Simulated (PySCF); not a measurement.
These are PBE-D3(BJ)/def2-TZVP // PBE-D3(BJ)/def2-SVP in PySCF values and carry that method's errors. All species are isolated molecules in the gas phase. One relaxed conformer stands for a flexible species; it need not be the lowest. 

Reference species: [Zn(N(CH3)2)2] (neutral, multiplicity 1).

* **LUMO**: -1.11 eV
* **HOMO–LUMO gap**: 3.40 eV
* **HOMO**: -4.51 eV
* **coordination number**: 2

Changed species: [Zn(N(CH3)2)(H)] (1 of 2 N(CH3)2 replaced by H; the reference has 0 of 2 N(CH3)2 replaced by H).

Task: Predict the effect on the LUMO, HOMO–LUMO gap, HOMO and coordination number.

Result: the LUMO is nearly the same; the HOMO–LUMO gap rises by 0.03 eV, to 3.43 eV; the HOMO falls by 0.03 eV, to -4.54 eV; the coordination number stays essentially unchanged.
